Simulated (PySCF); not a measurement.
A species of formula C7H14 has this rotational fingerprint, computed with PBE0-D3(BJ)/def2-SVP geometry optimisation, gas phase in PySCF 2.14.0:

- Rotational constants: A = 2766, B = 2293, C = 1797 MHz
- Dipole components: |μa| = 0.23 D, |μb| = 0.23 D, |μc| = 0.01 D
- Inertial defect: -121.88 u·Å²
- κ: 0.02

Task: Which candidate fits, each taken in the one conformer that was computed?
A. `[CH2:1]=[CH:2][CH2:3][CH2:4][CH2:5][CH2:6][CH3:7]` with C1–C2–C3–C4 119°, C2–C3–C4–C5 179°, C3–C4–C5–C6 180°, C4–C5–C6–C7 180° (1-heptene)
B. `[CH3:1]/[CH:2]=[C:3](\[CH3:4])[CH2:5][CH2:6][CH3:7]` with C2–C3–C5–C6 -118°, C3–C5–C6–C7 61°
C. `[CH3:1][C:2]([CH3:3])=[CH:4][CH:5]([CH3:6])[CH3:7]` with C2–C4–C5–C6 119°
D. `[CH3:1][CH:2]=[C:3]([CH2:4][CH3:5])[CH2:6][CH3:7]` with C2–C3–C4–C5 -91°, C2–C3–C6–C7 -106°
E. `[CH2:1]=[CH:2][C:3]([CH3:4])([CH3:5])[CH2:6][CH3:7]` with C1–C2–C3–C4 1°, C2–C3–C6–C7 -64°
F. `[CH3:1][CH2:2][CH2:3][CH2:4][CH:5]1[CH2:6][CH2:7]1` with C1–C2–C3–C4 180°, C2–C3–C4–C5 179°, C3–C4–C5–C6 -84°

Result: E. It is C=CC(C)(C)CC, an asymmetric top, point group C1. The candidates at the same level (rigid rotor, commonest isotopes):

```csv
SMILES,A (MHz),B (MHz),C (MHz),μa (D),μb (D),μc (D),Δ (u·Å²),point group,rotor
C=CC(C)(C)CC,2766,2293,1797,0.23,0.23,0.01,-121.88,C1,asymmetric top
C=CCCCCC,11847,783.0,774.1,0.42,0.00,0.12,-35.22,C1,near-prolate asymmetric top
C/C=C(\C)CCC,4056,1478,1342,0.00,0.26,0.18,-89.94,C1,asymmetric top
CCCCC1CC1,8756,973.2,935.2,0.09,0.03,0.07,-36.60,C1,near-prolate asymmetric top
CC(C)=CC(C)C,4217,1350,1332,0.26,0.27,0.04,-114.75,Cs,near-prolate asymmetric top
CC=C(CC)CC,2844,1929,1317,0.06,0.15,0.06,-56.06,C1,asymmetric top
```

`CCCCC1CC1` has A 217 % too high; `CC=C(CC)CC` has C 27 % too low; `C/C=C(\C)CCC` has A 47 % too high; `CC(C)=CC(C)C` has A 52 % too high; `C=CCCCCC` has A 328 % too high. No structure here is proved a minimum.

Time and hardware: 6 timed runs behind this (PBE0-D3(BJ)/def2-SVP geometry optimisation; inputs of 21 atoms) took 49 s to 3 min of wall time each (median 60 s), on one thread of various AMD EPYC, Arm Neoverse and Intel Xeon processors (where recorded). Some hosts were shared, so the times are rough.
